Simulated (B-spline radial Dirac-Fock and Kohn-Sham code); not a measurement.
**Elastic and transport cross sections of oganesson for positrons**

Level of theory: relativistic (Dirac) partial waves in the static field of the Dirac-Fock atom, without polarisation or absorption potentials; a radial B-spline solver. Below a few hundred eV the neglected polarisation potential matters, most of all at small angles. σ_tr1 and σ_tr2 weight the cross section with 1 − P₁ and 1 − P₂ of cos θ; "backward" is the share scattered beyond 90°.

```tsv
energy (eV)	σ (a₀²)	σ_tr1 (a₀²)	σ_tr2 (a₀²)	σ/σ_tr1	backward (%)
217	21.8	3.81	6.49	5.72	5.0
255	?	?	?	?	?
311	19.4	2.95	5.12	6.58	4.2
340	18.8	2.77	4.82	6.81	4.0
589	15.6	1.82	3.26	8.54	3.1
1090	12.4	1.10	2.03	11.2	2.2
1470	11.0	0.852	1.59	12.9	1.9
1580	10.6	0.800	1.50	13.3	1.8
1590	10.6	0.795	1.49	13.3	1.8
1940	9.76	0.666	1.26	14.7	1.6
2450	8.83	0.537	1.03	16.4	1.4
8780	4.84	0.144	0.299	33.7	0.54
10700	4.38	0.115	0.241	38.2	0.46
63100	1.67	0.0118	0.0279	141	0.080
77700	1.49	0.00880	0.0211	169	0.063
84200	1.43	0.00784	0.0189	182	0.057
```

Problem. Fill in the row for 255 eV.

Solution. σ = 20.7 a₀², σ_tr1 = 3.40 a₀², σ_tr2 = 5.85 a₀², σ/σ_tr1 = 6.09, backward 4.6 %. The ratio σ/σ_tr1 is roughly the number of elastic collisions that randomise the direction.

Values without a named source are computed, but for edge energies of neutral atoms, which are taken from tables.
